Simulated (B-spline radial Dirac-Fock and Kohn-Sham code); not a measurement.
# Ac: input and output of one calculation

ΔSCF core binding energies without Breit or QED terms, calculated with a radial finite-basis atomic code. Keys: rel is the Hamiltonian (dirac, or spin-free x2c and nr, where L3 and M5 stand for the whole 2p and 3d shells), method is hf or an exchange,correlation pair (spin-unpolarised, also for the hole states), nuc the nuclear model, radius_factor scales its radius, rmax is the box in bohr, h the logarithmic mesh step, order the B-spline order, points the quadrature points per cell, c_factor scales the speed of light, and damp, ndamp, maxit and tol steer the iteration. The run stops when the commutator error falls below 10·tol·max(1, Z/10), or the numerical noise floor, and the energy has settled to about 1e-8 Ha; the virial ratio is −V/T.

Input (task.json):

```json
{"items": [{"Z": 89, "q": 0, "cfg": [[1, 0, 2], [2, 0, 2], [2, 1, 6], [3, 0, 2], [3, 1, 6], [3, 2, 10], [4, 0, 2], [4, 1, 6], [4, 2, 10], [4, 3, 14], [5, 0, 2], [5, 1, 6], [5, 2, 10], [6, 0, 2], [6, 1, 6], [6, 2, 1], [7, 0, 2]], "A": 227, "rrms": 5.6697, "do": "settings", "holes": ["K", "L3", "M5"],
  "settings": [{"rel": "dirac", "method": "hf", "nuc": "fermi", "radius_factor": 1.0, "rmax": 45.0, "h": 0.3, "order": 8, "points": 10, "c_factor": 1.0, "maxit": 77, "damp": 0.995, "ndamp": 100, "tol": 1e-08}]}]}
```

Command: `python xray2_run.py task.json out`

Ground-state iterations:

```
iter   energy (Ha)        error
   1   -25760.45220057  3.10e+00
   2   -25762.09071000  1.44e-01
   3   -25762.09287478  1.43e-01
   4   -25762.09500971  1.43e-01
   5   -25762.09711523  1.42e-01
   6   -25762.09919175  1.41e-01
   7   -25762.10123969  1.40e-01
   8   -25762.10325945  1.39e-01
   9   -25762.10525143  1.38e-01
  10   -25762.10721601  1.37e-01
  11   -25762.10915361  1.36e-01
  12   -25762.11106458  1.35e-01
  13   -25762.11294931  1.34e-01
  14   -25762.11480817  1.34e-01
  15   -25762.11664153  1.33e-01
  23   -25762.13043239  1.26e-01
  31   -25762.14278518  1.20e-01
  39   -25762.15385364  1.13e-01
  47   -25762.16377455  1.08e-01
  55   -25762.17266970  1.02e-01
  63   -25762.18064755  9.71e-02
  71   -25762.18780476  9.22e-02
  77   -25762.19268634  8.87e-02
```

The ground state had not converged after 77 iterations, with total energy -25762.19269 Ha, virial ratio 1.83269 and highest orbital energy -3.69 eV. ΔSCF binding energies: K (1s) 107421.2 eV, L3 (2p3/2) 15935.3 eV, M5 (3d5/2) 3237.5 eV (not all states converged, so these are not final).

Problem. One setting is unsound. Which, and why?

Solution. damp is so close to 1 that the orbitals hardly move in each step. With the default settings (Dirac Hartree-Fock): The ground state converged in 11 iterations, with total energy -25762.25167 Ha, virial ratio 1.83176 and highest orbital energy -4.69 eV. ΔSCF binding energies: K (1s) 107414.1 eV, L3 (2p3/2) 15929.2 eV, M5 (3d5/2) 3233.0 eV.
